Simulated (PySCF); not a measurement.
²⁹Si chemical shifts

PySCF 2.14.0 with density-fitted response routines calculation with GIAO PBE0/pcSseg-1 shieldings and coordinates at the GFN2-xTB level; averaged over atoms made equivalent by symmetry, fast rotation or ring inversion, non-relativistic Hamiltonian, gas phase, a single conformation.

Shieldings were converted by a linear fit to measured shifts: ²⁹Si (scatter 8.9 ppm rms, 25.8 ppm with the 6 outliers that the fit left out vs TMS, solution or neat liquid). Occasional misses reach two or three times the rms, and more in compound classes unlike the fitted ones.

Give the ²⁹Si shifts of `C=C([SiH2]O[SiH3])SC`, `CC[Si@@H]1[SiH2][SiH2][Si@H]1O[SiH3]`, `C#C[SiH2]C/C(C)=C/SC`, `CO[Si@@H]1[SiH2][SiH2][SiH2][Si@@H]1C`.

## Answers


```tsv
compound	environment	δ (ppm)
[CH2:1]=[C:2]([SiH2:3][O:4][SiH3:5])[S:6][CH3:7]	Si3: silicon bonded to C, O, 2 H	-32.0
[CH2:1]=[C:2]([SiH2:3][O:4][SiH3:5])[S:6][CH3:7]	Si5: silicon bonded to O, 3 H	-41.7
[CH3:1][CH2:2][Si@@H:3]1[SiH2:4][SiH2:5][Si@H:6]1[O:7][SiH3:8]	Si6: silicon bonded to O, 2 Si, H, in a 4-membered ring	11.7
[CH3:1][CH2:2][Si@@H:3]1[SiH2:4][SiH2:5][Si@H:6]1[O:7][SiH3:8]	Si3: silicon bonded to C, 2 Si, H, in a 4-membered ring	-33.2
[CH3:1][CH2:2][Si@@H:3]1[SiH2:4][SiH2:5][Si@H:6]1[O:7][SiH3:8]	Si8: silicon bonded to O, 3 H	-43.2
[CH3:1][CH2:2][Si@@H:3]1[SiH2:4][SiH2:5][Si@H:6]1[O:7][SiH3:8]	Si5: silicon bonded to 2 Si, 2 H, in a 4-membered ring	-86.6
[CH3:1][CH2:2][Si@@H:3]1[SiH2:4][SiH2:5][Si@H:6]1[O:7][SiH3:8]	Si4: silicon bonded to 2 Si, 2 H, in a 4-membered ring	-94.6
C#C[SiH2]C/C(C)=C/SC	silicon bonded to 2 C, 2 H	-62.8
[CH3:1][O:2][Si@@H:3]1[SiH2:4][SiH2:5][SiH2:6][Si@@H:7]1[CH3:8]	Si3: silicon bonded to O, 2 Si, H, in a 5-membered ring	-4.2
[CH3:1][O:2][Si@@H:3]1[SiH2:4][SiH2:5][SiH2:6][Si@@H:7]1[CH3:8]	Si7: silicon bonded to C, 2 Si, H, in a 5-membered ring	-72.7
[CH3:1][O:2][Si@@H:3]1[SiH2:4][SiH2:5][SiH2:6][Si@@H:7]1[CH3:8]	Si6: silicon bonded to 2 Si, 2 H, in a 5-membered ring	-107.7
[CH3:1][O:2][Si@@H:3]1[SiH2:4][SiH2:5][SiH2:6][Si@@H:7]1[CH3:8]	Si5: silicon bonded to 2 Si, 2 H, in a 5-membered ring	-108.3
[CH3:1][O:2][Si@@H:3]1[SiH2:4][SiH2:5][SiH2:6][Si@@H:7]1[CH3:8]	Si4: silicon bonded to 2 Si, 2 H, in a 5-membered ring	-119.8
```

Timing: 4 timed runs behind this (PBE0/pcSseg-1 NMR shielding; inputs of 17 to 22 atoms) took 56 s to 2 min of wall time each, on one thread of various Arm Neoverse and Intel Xeon processors. The hosts were shared with other jobs, which can slow a run.
